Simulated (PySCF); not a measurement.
Isomers of C4H11NOSi2, mass 145.038 u with the commonest isotopes. The calculation used PBE0/pcSseg-1 in PySCF (dipole) on a GFN2-xTB geometry, gas phase. One conformer each, none proved a minimum here; rigid rotors.

Problem. Order these by radius of gyration √(Σ m r²/M), largest first.
A. `[CH:1]#[C:2][SiH2:3][O:4][Si@@H:5]([CH3:6])[NH:7][CH3:8]` with C2–Si3–O4–Si5 52°, Si3–O4–Si5–C6 -37°, O4–Si5–N7–C8 50°
B. `[O:1]=[C:2]([CH2:3]/[CH:4]=[CH:5]\[SiH3:6])[NH:7][SiH3:8]` with O1–C2–C3–C4 -126°, C2–C3–C4–C5 -106°, O1–C2–N7–Si8 0°
C. `[CH2:1]=[CH:2][CH2:3][C:4](=[O:5])[Si@@H:6]([NH2:7])[SiH3:8]` with C1–C2–C3–C4 -105°, C2–C3–C4–O5 -94°, C3–C4–Si6–N7 161°, C4–Si6–N7–H 13° and 159°
D. `[H]/[N:1]=[CH:2]\[C@@H:3]([O:4][SiH3:5])[C@H:6]1[CH2:7][SiH2:8]1` with N1–C2–C3–O4 -5°, C2–C3–O4–Si5 -95°, C2–C3–C6–C7 84°

Solution. B (2.467 Å), A (2.333 Å), D (2.300 Å), C (2.206 Å).

Problem. Order these by rotational constant B, largest first.
A. `[H]/[N:1]=[CH:2]\[C@@H:3]([O:4][SiH3:5])[C@H:6]1[CH2:7][SiH2:8]1` with N1–C2–C3–O4 -5°, C2–C3–O4–Si5 -95°, C2–C3–C6–C7 84°
B. `[CH2:1]=[CH:2][CH2:3][C:4](=[O:5])[Si@@H:6]([NH2:7])[SiH3:8]` with C1–C2–C3–C4 -105°, C2–C3–C4–O5 -94°, C3–C4–Si6–N7 161°, C4–Si6–N7–H 13° and 159°
C. `[CH:1]#[C:2][SiH2:3][O:4][Si@@H:5]([CH3:6])[NH:7][CH3:8]` with C2–Si3–O4–Si5 52°, Si3–O4–Si5–C6 -37°, O4–Si5–N7–C8 50°
D. `[O:1]=[C:2]([CH2:3]/[CH:4]=[CH:5]\[SiH3:6])[NH:7][SiH3:8]` with O1–C2–C3–C4 -126°, C2–C3–C4–C5 -106°, O1–C2–N7–Si8 0°

Solution. B (1204 MHz), A (952.9 MHz), C (841.3 MHz), D (702.9 MHz).

Problem. Order these by rotational constant A, largest first.
A. `[CH:1]#[C:2][SiH2:3][O:4][Si@@H:5]([CH3:6])[NH:7][CH3:8]` with C2–Si3–O4–Si5 52°, Si3–O4–Si5–C6 -37°, O4–Si5–N7–C8 50°
B. `[CH2:1]=[CH:2][CH2:3][C:4](=[O:5])[Si@@H:6]([NH2:7])[SiH3:8]` with C1–C2–C3–C4 -105°, C2–C3–C4–O5 -94°, C3–C4–Si6–N7 161°, C4–Si6–N7–H 13° and 159°
C. `[O:1]=[C:2]([CH2:3]/[CH:4]=[CH:5]\[SiH3:6])[NH:7][SiH3:8]` with O1–C2–C3–C4 -126°, C2–C3–C4–C5 -106°, O1–C2–N7–Si8 0°
D. `[H]/[N:1]=[CH:2]\[C@@H:3]([O:4][SiH3:5])[C@H:6]1[CH2:7][SiH2:8]1` with N1–C2–C3–O4 -5°, C2–C3–O4–Si5 -95°, C2–C3–C6–C7 84°

Solution. C (2410 MHz), A (2226 MHz), D (1936 MHz), B (1535 MHz).

```json
{"SMILES": "[H]/N=C\\[C@@H](O[SiH3])[C@H]1C[SiH2]1", "point group": "C1", "Ia (u·Å²)": "261.07", "Ib (u·Å²)": "530.35", "Ic (u·Å²)": "743.18", "κ": "-0.57", "μa (D)": "1.71", "μb (D)": "1.96", "μc (D)": "0.95"}
{"SMILES": "C=CCC(=O)[Si@@H](N)[SiH3]", "point group": "C1", "Ia (u·Å²)": "329.28", "Ib (u·Å²)": "419.64", "Ic (u·Å²)": "662.22", "κ": "0.14", "μa (D)": "0.25", "μb (D)": "1.24", "μc (D)": "0.53"}
{"SMILES": "O=C(C/C=C\\[SiH3])N[SiH3]", "point group": "C1", "Ia (u·Å²)": "209.71", "Ib (u·Å²)": "719.04", "Ic (u·Å²)": "836.40", "κ": "-0.89", "μa (D)": "2.36", "μb (D)": "1.47", "μc (D)": "0.81"}
{"SMILES": "C#C[SiH2]O[Si@@H](C)NC", "point group": "C1", "Ia (u·Å²)": "227.03", "Ib (u·Å²)": "600.71", "Ic (u·Å²)": "751.21", "κ": "-0.78", "μa (D)": "0.69", "μb (D)": "0.75", "μc (D)": "0.93"}
```

Cost: 4 timed runs behind this (PBE0/pcSseg-1 NMR shielding; inputs of 19 atoms) took 39 to 90 s of wall time each, on one thread of various Arm Neoverse processors. The hosts were shared with other jobs, which can slow a run.
